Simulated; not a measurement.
All-electron atom: neutral nobelium in [Rn] 5f13 7s1 7p2 (not the ground configuration). All-electron calculation, scalar-relativistic Kohn-Sham, r2SCAN, spin-polarised, spherical densities, finite nucleus; open shells are filled with parallel spins first (spin-orbit coupling, left out, can overturn this in heavy ions); meta-GGA in the generalised Kohn-Sham scheme; Fermi nuclear charge, rms radius 5.9 fm (estimated from 0.836 A^(1/3) + 0.57 fm). Program: a radial shooting solver on a logarithmic mesh with Libxc functionals.

Normalised radial functions P(r) = r R(r), r in bohr:

```
   r/bohr * 6s down, o 5f down, + 7p up (the largest magnitude, 1.11, reaches the edge; | marks zero, & curves that meet)
 0.001122                             &  *
 0.001558                             &  *
 0.002163                             &  *
 0.003003                             &   *
 0.004168                             &   *
 0.005787                             &  *
 0.008033                             &  *
  0.01115                             o&
  0.01548                           * o+
  0.02149                         *   o+
  0.02983                        *    o+
  0.04141                         *   |&
  0.05749                             +*o
   0.0798                            +|   o  *
   0.1108                            +|     * o
   0.1538                         *   +            o
   0.2135                  *          | +           o
   0.2963                            *|+     o
   0.4114                      o    + |             *
   0.5711        o                 +  |       *
   0.7928   o         *               | +
    1.101  *    o                     |    +
    1.528          *     o            |   +
    2.121                      *o  +  |
    2.944                   +       o*|
    4.087                +           o*
    5.673                   +         &
    7.876                        +    &
    10.93                            +&
    15.18                             &
```

6s down: eigenvalue -73.692 eV, 5 radial nodes at r = 0.0126, 0.0533, 0.138, 0.300, 0.638 bohr, <r> = 1.20 bohr, 90 % of the charge inside 1.71 bohr. 5f down: eigenvalue -14.986 eV, 1 radial node at r = 0.356 bohr, <r> = 1.01 bohr, 90 % of the charge inside 1.61 bohr. 7p up: eigenvalue -3.036 eV, 5 radial nodes at r = 0.0517, 0.146, 0.331, 0.720, 1.86 bohr, <r> = 4.70 bohr, 90 % of the charge inside 6.89 bohr.

Run time: the calculation behind this took 0.43 s on one thread (processor not recorded).
